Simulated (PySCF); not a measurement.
PySCF input file for FGeH₅N₂O, SMILES [NH2][Ge]([NH2])([OH])[F], PBE/def2-TZVP. Geometry optimised at B3LYP-D3(BJ)/def2-SVP. The structure was generated by enumeration, and PubChem lists no compound with its InChIKey, so it may never have been made. Other conformers were not sampled.

```python
import numpy as np
from pyscf import gto, scf, dft, lo
from pyscf.data import radii
from pyscf.prop.polarizability import rks as pol

mol = gto.M(
    atom='''
    N    -1.21236051   -1.29089648   -0.39959250
    Ge    0.00305886   -0.00672044    0.01534258
    N     1.48340566   -0.58485480    0.88490177
    O    -0.66917040    1.24599929    1.06277716
    F     0.36806360    0.72396261   -1.53591438
    H    -1.34175019   -1.44454855   -1.39690598
    H    -1.08443462   -2.17761753    0.08194344
    H     2.21959640   -0.95936207    0.29045328
    H     1.87590773    0.10903891    1.51889854
    H    -1.62372817    1.33414451    0.93849545
    ''',
    basis='def2-TZVP',
    charge=0,
    spin=0,
    max_memory=1600,
    verbose=4,
)
mf = dft.RKS(mol, xc='pbe').density_fit(auxbasis='def2-universal-jkfit')
mf.grids.level = 3
mf.conv_tol = 1e-10
mf.max_cycle = 100
mf.kernel()
mf.analyze()

dm = mf.make_rdm1()
dma, dmb = (dm[0], dm[1]) if dm.ndim == 3 else (dm / 2, dm / 2)
S, Zs, sl = mol.intor('int1e_ovlp'), mol.atom_charges(), mol.aoslice_by_atom()[:, 2:]
def atom_sum(d, blocks=sl):
    return np.array([d[p0:p1].sum() for p0, p1 in blocks])
pop = {'Mulliken': (atom_sum(np.diag(dma @ S)), atom_sum(np.diag(dmb @ S)))}
for name, c in (('lowdin', lo.orth_ao(mol, 'lowdin', pre_orth_ao=None)), ('meta_lowdin', lo.orth_ao(mol, 'meta_lowdin'))):
    c = S @ c
    pop[name] = (atom_sum(np.diag(c.T @ dma @ c)), atom_sum(np.diag(c.T @ dmb @ c)))
orbo = mf.mo_coeff[:, mf.mo_occ > 0]
c = S @ lo.vec_lowdin(lo.iao.iao(mol, orbo), S)
ref = lo.iao.reference_mol(mol).aoslice_by_atom()[:, 2:]
pop['IAO'] = (atom_sum(np.diag(c.T @ dma @ c), ref), atom_sum(np.diag(c.T @ dmb @ c), ref))
for name, (a, b) in pop.items():
    print(name, 'charges', (Zs - a - b).round(4), 'spin', (a - b).round(4))
PS, RS = (dma + dmb) @ S, (dma - dmb) @ S
mayer = np.array([[(PS[a:b, c:d] * PS[c:d, a:b].T + RS[a:b, c:d] * RS[c:d, a:b].T).sum() for c, d in sl] for a, b in sl])
c = S @ lo.orth_ao(mol, 'lowdin', pre_orth_ao=None)
wa, wb = c.T @ dma @ c, c.T @ dmb @ c
wiberg = np.array([[2 * (wa[a:b, e:f]**2 + wb[a:b, e:f]**2).sum() for e, f in sl] for a, b in sl])
for i in range(mol.natm):
    for j in range(i):
        if max(mayer[i, j], wiberg[i, j]) > 0.1:
            print(f'bond order {mol.atom_symbol(j)}{j + 1}-{mol.atom_symbol(i)}{i + 1}: Mayer {mayer[i, j]:.3f}, Wiberg (Lowdin) {wiberg[i, j]:.3f}')
# multipoles about the centre of nuclear charge
Zn = np.array([gto.charge(mol.atom_pure_symbol(i)) for i in range(mol.natm)])
O = Zn @ mol.atom_coords() / Zn.sum()
R = mol.atom_coords() - O
with mol.with_common_orig(O):
    r, rr = mol.intor('int1e_r'), mol.intor('int1e_rr').reshape(3, 3, mol.nao, mol.nao)
dip = (Zs @ R - np.einsum('xij,ij->x', r, dma + dmb)) * 2.541746473
q2 = np.einsum('a,ax,ay->xy', Zs, R, R) - np.einsum('xyij,ij->xy', rr, dma + dmb)
quad = (1.5 * q2 - 0.5 * np.trace(q2) * np.eye(3)) * 1.3450342
print('dipole / D', dip.round(4), 'traceless quadrupole (Buckingham) / D A', quad.round(4))
# charges fitted to the electrostatic potential on shells of 1.4 to 2.0 van der Waals radii
rv = radii.VDW[Zn]
leb = dft.LebedevGrid.MakeAngularGrid(50)[:, :3]
pts = np.vstack([p for s in (1.4, 1.6, 1.8, 2.0) for i in range(mol.natm) for p in [mol.atom_coord(i) + s * rv[i] * leb]
                 for p in [p[(np.linalg.norm(p[:, None] - mol.atom_coords(), axis=2) >= s * rv - 1e-6).all(1)]]])
A = 1 / np.linalg.norm(pts[:, None] - mol.atom_coords(), axis=2)
V = A @ Zs - np.hstack([np.einsum('gij,ij->g', mol.intor('int1e_grids', grids=p), dma + dmb) for p in np.array_split(pts, 40)])
n = mol.natm
esp = np.linalg.solve(np.block([[A.T @ A, np.ones((n, 1))], [np.ones((1, n)), np.zeros((1, 1))]]), np.r_[A.T @ V, mol.charge])[:n]
print('ESP charges', esp.round(4))
p = pol.Polarizability(mf)
p.max_cycle_cphf = 60
try:
    alpha = p.polarizability()
except RuntimeError as err:
    print('polarisability failed:', err)
```

Output:

```
PySCF version 2.14.0

[INPUT] verbose = 4
[INPUT] num. atoms = 10
[INPUT] num. electrons = 68
[INPUT] charge = 0
[INPUT] spin (= nelec alpha-beta = 2S) = 0
[INPUT] symmetry False subgroup None
[INPUT] Mole.unit = angstrom
[INPUT] Symbol           X                Y                Z      unit          X                Y                Z       unit  Magmom
[INPUT]  1 N     -1.212360510000  -1.290896480000  -0.399592500000 AA   -2.291029328138  -2.439440802365  -0.755120386430 Bohr   0.0
[INPUT]  2 Ge     0.003058860000  -0.006720440000   0.015342580000 AA    0.005780407653  -0.012699791037   0.028993274244 Bohr   0.0
[INPUT]  3 N      1.483405660000  -0.584854800000   0.884901770000 AA    2.803230429030  -1.105215394637   1.672221992443 Bohr   0.0
[INPUT]  4 O     -0.669170400000   1.245999290000   1.062777160000 AA   -1.264548786666   2.354597409503   2.008357763843 Bohr   0.0
[INPUT]  5 F      0.368063600000   0.723962610000  -1.535914380000 AA    0.695539400421   1.368091057325  -2.902457528981 Bohr   0.0
[INPUT]  6 H     -1.341750190000  -1.444548550000  -1.396905980000 AA   -2.535540386683  -2.729801133138  -2.639769723967 Bohr   0.0
[INPUT]  7 H     -1.084434620000  -2.177617530000   0.081943440000 AA   -2.049284431797  -4.115100735752   0.154850659305 Bohr   0.0
[INPUT]  8 H      2.219596400000  -0.959362070000   0.290453280000 AA    4.194429303071  -1.812931566596   0.548877151182 Bohr   0.0
[INPUT]  9 H      1.875907730000   0.109038910000   1.518898540000 AA    3.544951844655   0.206053676821   2.870302251602 Bohr   0.0
[INPUT] 10 H     -1.623728170000   1.334144510000   0.938495450000 AA   -3.068401542041   2.521167734492   1.773499369650 Bohr   0.0

nuclear repulsion = 434.535165727038
number of shells = 80
number of NR pGTOs = 324
number of NR cGTOs = 202
basis = def2-TZVP
ecp = {}


[settings echo left out]
init E= -2363.85737265246
  HOMO = -0.314791867607305  LUMO = -0.069203954191579  gap/eV = 6.68279
cycle= 1 E= -2363.88153588608  delta_E= -0.0242  |g|=  1.5  |ddm|= 2.53
  HOMO = -0.0864413141982687  LUMO = 0.00497181785014986  gap/eV = 2.48748
cycle= 2 E= -2362.76423425601  delta_E= 1.12  |g|= 2.97  |ddm|= 2.89
  HOMO = -0.216231897180117  LUMO = -0.0327588419569532  gap/eV = 4.99256
cycle= 3 E= -2364.17365997911  delta_E= -1.41  |g|= 0.385  |ddm|= 2.32
  HOMO = -0.245908386680008  LUMO = -0.0337603321591403  gap/eV = 5.77284
cycle= 4 E= -2364.1966548838  delta_E= -0.023  |g|= 0.166  |ddm|= 0.332
  HOMO = -0.234807389853572  LUMO = -0.0322528686847016  gap/eV = 5.51179
cycle= 5 E= -2364.20126398797  delta_E= -0.00461  |g|= 0.0483  |ddm|= 0.111
  HOMO = -0.237450106411093  LUMO = -0.0322690636419733  gap/eV = 5.58326
cycle= 6 E= -2364.20164926719  delta_E= -0.000385  |g|= 0.00884  |ddm|= 0.0312
  HOMO = -0.236561306658024  LUMO = -0.0320810444566637  gap/eV = 5.56419
cycle= 7 E= -2364.2016636298  delta_E= -1.44e-05  |g|= 0.00384  |ddm|= 0.00816
  HOMO = -0.236616385803487  LUMO = -0.0321430431586554  gap/eV = 5.56400
cycle= 8 E= -2364.20166606742  delta_E= -2.44e-06  |g|= 0.00119  |ddm|= 0.00305
  HOMO = -0.236674346924499  LUMO = -0.0321877855867816  gap/eV = 5.56436
cycle= 9 E= -2364.2016663132  delta_E= -2.46e-07  |g|= 0.000322  |ddm|= 0.000948
  HOMO = -0.236663213952901  LUMO = -0.0321715772792436  gap/eV = 5.56450
cycle= 10 E= -2364.20166633175  delta_E= -1.86e-08  |g|= 0.000101  |ddm|= 0.000293
  HOMO = -0.236675136847345  LUMO = -0.0321729696981498  gap/eV = 5.56479
cycle= 11 E= -2364.20166633214  delta_E= -3.92e-10  |g|= 9.11e-05  |ddm|= 0.000111
  HOMO = -0.236669305973463  LUMO = -0.0321738345668162  gap/eV = 5.56461
cycle= 12 E= -2364.20166633377  delta_E= -1.62e-09  |g|= 6.83e-06  |ddm|= 6.18e-05
  HOMO = -0.236668681965318  LUMO = -0.0321733810432747  gap/eV = 5.56460
cycle= 13 E= -2364.20166633377  delta_E= -2.27e-12  |g|= 3.82e-06  |ddm|= 7.56e-06
  HOMO = -0.236669135964152  LUMO = -0.0321736951022834  gap/eV = 5.56460
Extra cycle  E= -2364.20166633376  delta_E= 4.09e-12  |g|= 6e-06  |ddm|= 5.88e-06
converged SCF energy = -2364.20166633376
**** SCF Summaries ****
Total Energy =                       -2364.201666333764024
Nuclear Repulsion Energy =             434.535165727038191
One-electron Energy =                -4156.395513033625321
Two-electron Energy =                 1357.658680972823504
Two-electron Coulomb Energy =         1470.951919269218934
DFT Exchange-Correlation Energy =     -113.293238296395486
HOMO-LUMO gap [eV] =                     5.564604380622389
**** MO energy ****
MO #1   energy= -397.088654624584  occ= 2
MO #2   energy= -49.1895000203251  occ= 2
MO #3   energy= -43.8036300230579  occ= 2
MO #4   energy= -43.8028777782623  occ= 2
MO #5   energy= -43.8023967020224  occ= 2
MO #6   energy= -24.2132471793381  occ= 2
MO #7   energy= -18.7517987907621  occ= 2
MO #8   energy= -13.981993969575   occ= 2
MO #9   energy= -13.9805695578398  occ= 2
MO #10  energy= -6.00183007314456  occ= 2
MO #11  energy= -4.21928700243798  occ= 2
[...]
pop of  0 N 4dz^2         0.00003
pop of  0 N 4dxz          0.00024
pop of  0 N 4dx2-y2       0.00015
pop of  0 N 4f-3          0.00031
pop of  0 N 4f-2          0.00011
pop of  0 N 4f-1          0.00009
pop of  0 N 4f+0          0.00062
pop of  0 N 4f+1          0.00013
pop of  0 N 4f+2          0.00020
pop of  0 N 4f+3          0.00019
pop of  1 Ge 1s           1.99998
pop of  1 Ge 2s           1.99964
pop of  1 Ge 3s           1.99887
pop of  1 Ge 4s           0.92852
pop of  1 Ge 5s           0.00805
pop of  1 Ge 6s           0.00102
pop of  1 Ge 2px          1.99995
pop of  1 Ge 2py          1.99995
pop of  1 Ge 2pz          1.99995
pop of  1 Ge 3px          1.99976
pop of  1 Ge 3py          1.99976
pop of  1 Ge 3pz          1.99975
pop of  1 Ge 4px          0.61253
pop of  1 Ge 4py          0.56365
pop of  1 Ge 4pz          0.49359
pop of  1 Ge 5px          0.00959
pop of  1 Ge 5py          0.01191
pop of  1 Ge 5pz          0.01491
pop of  1 Ge 6px          0.00015
pop of  1 Ge 6py          0.00013
pop of  1 Ge 6pz          0.00015
pop of  1 Ge 3dxy         1.99887
pop of  1 Ge 3dyz         1.99904
pop of  1 Ge 3dz^2        1.99922
pop of  1 Ge 3dxz         1.99899
pop of  1 Ge 3dx2-y2      1.99914
pop of  1 Ge 4dxy         0.00606
pop of  1 Ge 4dyz         0.00665
pop of  1 Ge 4dz^2        0.00693
pop of  1 Ge 4dxz         0.00607
pop of  1 Ge 4dx2-y2      0.00980
pop of  1 Ge 5dxy         0.00160
pop of  1 Ge 5dyz         0.00167
pop of  1 Ge 5dz^2        0.00206
pop of  1 Ge 5dxz         0.00202
pop of  1 Ge 5dx2-y2      0.00522
pop of  1 Ge 6dxy         0.00063
pop of  1 Ge 6dyz         0.00064
pop of  1 Ge 6dz^2        0.00053
pop of  1 Ge 6dxz         0.00063
pop of  1 Ge 6dx2-y2      0.00117
pop of  1 Ge 4f-3         0.00093
pop of  1 Ge 4f-2         0.00150
pop of  1 Ge 4f-1         0.00109
pop of  1 Ge 4f+0         0.00099
pop of  1 Ge 4f+1         0.00133
pop of  1 Ge 4f+2         0.00119
pop of  1 Ge 4f+3         0.00063
pop of  2 N 1s            1.99989
pop of  2 N 2s            1.37988
pop of  2 N 3s            0.00325
pop of  2 N 4s            0.00191
pop of  2 N 5s            0.00014
pop of  2 N 2px           1.32810
pop of  2 N 2py           1.53064
pop of  2 N 2pz           1.41469
pop of  2 N 3px           0.00249
pop of  2 N 3py           0.01413
pop of  2 N 3pz           0.00891
pop of  2 N 4px           0.00066
pop of  2 N 4py           0.00096
pop of  2 N 4pz           0.00075
pop of  2 N 3dxy          0.00136
pop of  2 N 3dyz          0.00240
pop of  2 N 3dz^2         0.00072
pop of  2 N 3dxz          0.00194
pop of  2 N 3dx2-y2       0.00134
pop of  2 N 4dxy          0.00019
pop of  2 N 4dyz          0.00013
pop of  2 N 4dz^2         0.00018
pop of  2 N 4dxz          0.00017
pop of  2 N 4dx2-y2       0.00009
pop of  2 N 4f-3          0.00012
pop of  2 N 4f-2          0.00069
pop of  2 N 4f-1          0.00014
pop of  2 N 4f+0          0.00010
pop of  2 N 4f+1          0.00007
pop of  2 N 4f+2          0.00043
pop of  2 N 4f+3          0.00009
pop of  3 O 1s            1.99993
pop of  3 O 2s            1.67563
pop of  3 O 3s            0.00382
pop of  3 O 4s            0.00095
pop of  3 O 5s            0.00009
pop of  3 O 2px           1.45687
pop of  3 O 2py           1.75845
pop of  3 O 2pz           1.79035
pop of  3 O 3px           0.00371
pop of  3 O 3py           0.00463
pop of  3 O 3pz           0.00418
pop of  3 O 4px           0.00027
pop of  3 O 4py           0.00051
pop of  3 O 4pz           0.00048
pop of  3 O 3dxy          0.00118
pop of  3 O 3dyz          0.00273
pop of  3 O 3dz^2         0.00215
pop of  3 O 3dxz          0.00166
pop of  3 O 3dx2-y2       0.00298
pop of  3 O 4dxy          0.00014
pop of  3 O 4dyz          0.00040
pop of  3 O 4dz^2         0.00019
pop of  3 O 4dxz          0.00015
pop of  3 O 4dx2-y2       0.00015
pop of  3 O 4f-3          0.00009
pop of  3 O 4f-2          0.00009
pop of  3 O 4f-1          0.00008
pop of  3 O 4f+0          0.00009
pop of  3 O 4f+1          0.00017
pop of  3 O 4f+2          0.00007
pop of  3 O 4f+3          0.00034
pop of  4 F 1s            1.99995
pop of  4 F 2s            1.88274
pop of  4 F 3s            0.00335
pop of  4 F 4s            0.00047
pop of  4 F 5s            0.00005
pop of  4 F 2px           1.92667
pop of  4 F 2py           1.90242
pop of  4 F 2pz           1.77953
pop of  4 F 3px           0.00244
pop of  4 F 3py           0.00206
pop of  4 F 3pz           0.00123
pop of  4 F 4px           0.00010
pop of  4 F 4py           0.00017
pop of  4 F 4pz           0.00053
pop of  4 F 3dxy          0.00031
pop of  4 F 3dyz          0.00159
pop of  4 F 3dz^2         0.00180
pop of  4 F 3dxz          0.00105
pop of  4 F 3dx2-y2       0.00029
pop of  4 F 4dxy          0.00005
pop of  4 F 4dyz          0.00028
pop of  4 F 4dz^2         0.00031
pop of  4 F 4dxz          0.00017
pop of  4 F 4dx2-y2       0.00004
pop of  4 F 4f-3          0.00000
pop of  4 F 4f-2          0.00002
pop of  4 F 4f-1          0.00006
pop of  4 F 4f+0          0.00004
pop of  4 F 4f+1          0.00003
pop of  4 F 4f+2          0.00002
pop of  4 F 4f+3          0.00000
pop of  5 H 1s            0.74358
pop of  5 H 2s            0.00557
pop of  5 H 3s            0.00399
pop of  5 H 2px           0.00151
pop of  5 H 2py           0.00039
pop of  5 H 2pz           0.00068
pop of  6 H 1s            0.74540
pop of  6 H 2s            0.00531
pop of  6 H 3s            0.00395
pop of  6 H 2px           0.00147
pop of  6 H 2py           0.00064
pop of  6 H 2pz           0.00047
pop of  7 H 1s            0.74817
pop of  7 H 2s            0.00538
pop of  7 H 3s            0.00390
pop of  7 H 2px           0.00053
pop of  7 H 2py           0.00121
pop of  7 H 2pz           0.00081
pop of  8 H 1s            0.74289
pop of  8 H 2s            0.00550
pop of  8 H 3s            0.00398
pop of  8 H 2px           0.00035
pop of  8 H 2py           0.00116
pop of  8 H 2pz           0.00102
pop of  9 H 1s            0.63564
pop of  9 H 2s            0.00751
pop of  9 H 3s            0.00594
pop of  9 H 2px           0.00072
pop of  9 H 2py           0.00155
pop of  9 H 2pz           0.00167
 [note: PySCF takes these on meta-Lowdin orbitals]
 ** Mulliken atomic charges  **
charge of    0N =     -0.70598
charge of    1Ge =      1.30365
charge of    2N =     -0.69655
charge of    3O =     -0.71250
charge of    4F =     -0.50775
charge of    5H =      0.24429
charge of    6H =      0.24277
charge of    7H =      0.24000
charge of    8H =      0.24510
charge of    9H =      0.34697
Dipole moment(X, Y, Z, Debye):  0.07245, -1.93903,  0.19085
Mulliken charges [-0.5869  0.7498 -0.5789 -0.5057 -0.3496  0.2422  0.2391  0.2338  0.2446
  0.3116] spin [0. 0. 0. 0. 0. 0. 0. 0. 0. 0.]
lowdin charges [-0.3258  0.1766 -0.3192 -0.2006 -0.1375  0.159   0.1579  0.1569  0.163
  0.1696] spin [0. 0. 0. 0. 0. 0. 0. 0. 0. 0.]
meta_lowdin charges [-0.706   1.3037 -0.6965 -0.7125 -0.5078  0.2443  0.2428  0.24    0.2451
  0.347 ] spin [0. 0. 0. 0. 0. 0. 0. 0. 0. 0.]
IAO charges [-0.8197  1.4305 -0.8118 -0.7458 -0.524   0.2775  0.276   0.273   0.2783
  0.3658] spin [0. 0. 0. 0. 0. 0. 0. 0. 0. 0.]
bond order N1-Ge2: Mayer 1.077, Wiberg (Lowdin) 1.399
bond order Ge2-N3: Mayer 1.113, Wiberg (Lowdin) 1.418
bond order Ge2-O4: Mayer 1.145, Wiberg (Lowdin) 1.502
bond order Ge2-F5: Mayer 1.014, Wiberg (Lowdin) 1.443
bond order N1-H6: Mayer 0.912, Wiberg (Lowdin) 0.964
bond order N1-H7: Mayer 0.915, Wiberg (Lowdin) 0.965
bond order N3-H8: Mayer 0.916, Wiberg (Lowdin) 0.965
bond order N3-H9: Mayer 0.913, Wiberg (Lowdin) 0.958
bond order O4-H10: Mayer 0.886, Wiberg (Lowdin) 1.039
dipole / D [ 0.0724 -1.939   0.1909] traceless quadrupole (Buckingham) / D A [[ 6.5604 -1.6339  2.5494]
 [-1.6339 -0.305   4.8385]
 [ 2.5494  4.8385 -6.2555]]
ESP charges [-1.0145  1.1304 -0.9613 -0.6701 -0.397   0.3812  0.387   0.3504  0.3882
  0.4057]
Isotropic polarizability 47.1108399328
Polarizability anisotropy 4.93054913013
```

Self-consistency was reached. The polarizability anisotropy that PySCF prints (4.93 bohr³) uses only the diagonal of the tensor, so it depends on the molecule's orientation. The off-diagonal elements here (xy −0.11, xz 3.15, yz 1.99 bohr³) make the true, rotation-invariant anisotropy considerably larger; the isotropic value is unaffected.

Cost: around 80 core-seconds (rough).
